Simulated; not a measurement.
The rhodium ion Rh3+, 42 electrons, occupied as [Kr] 4d4 5s2 (not the ground configuration). Calculated with a radial shooting solver on a logarithmic mesh with Libxc functionals: scalar-relativistic Kohn-Sham, exchange-only LDA, spin-polarised, spherical densities, point nucleus; open shells are filled with parallel spins first (spin-orbit coupling, left out, can overturn this in heavy ions).

Local quantities along the radius. ELF = 1/(1 + alpha^2) is the electron localisation function; alpha = (tau - tau_W)/tau_unif compares the Pauli kinetic energy density with that of the uniform gas (summed over spins). tau is taken from the large components.

```
   r/bohr * ELF (the largest magnitude, 1, reaches the edge; | marks zero)
 0.001118 |                                                      *
 0.001281 |                                                      *
 0.001479 |                                                      *
 0.001695 |                                                      *
 0.001957 |                                                      *
 0.002243 |                                                      *
  0.00259 |                                                      *
 0.002967 |                                                      *
 0.003427 |                                                      *
 0.003926 |                                                      *
 0.004534 |                                                      *
 0.005195 |                                                      *
 0.005999 |                                                      *
 0.006873 |                                                      *
 0.007938 |                                                      *
 0.009094 |                                                      *
   0.0105 |                                                      *
  0.01203 |                                                      *
   0.0139 |                                                      *
  0.01592 |                                                     *
  0.01839 |                                                     *
  0.02106 |                                                   *
  0.02433 |                                                *
  0.02787 |                                           *
  0.03219 |                                   *
  0.03688 |                          *
  0.04259 |                   *
  0.04879 |                *
  0.05635 |                  *
  0.06456 |                        *
  0.07456 |                               *
  0.08542 |                                      *
  0.09865 |                                         *
    0.113 |                                         *
   0.1305 |                                    *
   0.1495 |                           *
   0.1727 |                  *
   0.1979 |               *
   0.2285 |                    *
   0.2618 |                              *
   0.3024 |                                      *
   0.3464 |                                          *
   0.4001 |                                        *
   0.4583 |                                  *
   0.5293 |                   *
   0.6064 |          *
   0.7004 |             *
   0.8024 |                           *
   0.9267 |                                       *
    1.062 |                                         *
    1.226 |                                     *
    1.405 |                            *
    1.622 |                   *
    1.859 |              *
    2.147 |                *
    2.459 |                        *
     2.84 |                                 *
    3.254 |                                       *
    3.758 |                                          *
    4.305 |                                          *
    4.972 |                                      *
    5.697 |                            *
    6.579 |             *
```

On this mesh the ELF has minima near r = 0.049, 0.20, 0.61, 1.9 bohr, which separate the shells, and maxima near 0.099 (0.76), 0.35 (0.77), 1.1 (0.76), 3.8 (0.79).

Timing: the run behind this took 0.26 s (wall time) on one thread of Arm Neoverse N1. The host was shared with other jobs.
